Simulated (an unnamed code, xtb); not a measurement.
PBE-D3(BJ) against CCSD(T) for PbH2, multiplicity 1. Each level is taken at its own relaxed geometries (xtb for GFN-FF, GFN1-xTB, GFN2-xTB; the unnamed code for the rest; where no basis is named, def2-TZVP with def2 ECPs; correlated levels with the program's default frozen cores; DFT functionals carry a dispersion term only where D3 is named).

The structure compared is the lowest at CCSD(T) among those that both levels reach and that pass the checks made (modes over 15 cm⁻¹, clear bonding, no singlet with degenerate open orbitals and, where defined, T1 under 0.022 for singlets or 0.03 for open shells and <S²> within 0.1 of the pure value). Its geometry at CCSD(T):

```xyz
3

Pb     0.0000     0.0000    -0.8677
H      1.3026     0.0000     0.4339
H     -1.3026     0.0000     0.4339
```
Charge 0, spin multiplicity 1.

```csv
quantity,GFN-FF,GFN1-xTB,GFN2-xTB,HF,PBE-D3(BJ),MP2,CCSD(T),PBE-D3(BJ) − CCSD(T)
mean Pb–H bond (Å),1.731,1.838,1.833,1.833,1.865,1.825,1.841,+0.024
highest mode (cm⁻¹),-,1678,1592,1693,1558,1706,1634,-76
harmonic zero-point energy (kcal/mol),-,5.96,5.56,5.98,5.44,5.94,5.70,-0.27
```

A dash: that level gave no like point that passes the checks, or, for GFN-FF, its modes and saddle points are not compared.

The ab initio and DFT runs are restricted. Only some starts were tried; other isomers or loose complexes may lie lower. Modes are matched by rank, not by symmetry. 

CCSD(T) is a level with limits of its own, so these are differences from it and not errors. Differences are taken before rounding.
Spin–orbit coupling is left out, which matters for heavy atoms.
CCSD(T): Frozen orbitals beyond the core potentials: 4.
GFN-FF builds its bonding topology from the geometry at which each relaxation starts.
Bonds are judged by distance (1.2 times the sum of covalent radii, 1.32 for bridging hydrogen, 1.5 where pieces are held stiffly; atoms across a flat four-ring of two O, N, S or halogen bridges, and doubly bridged s-block atoms, are not joined).
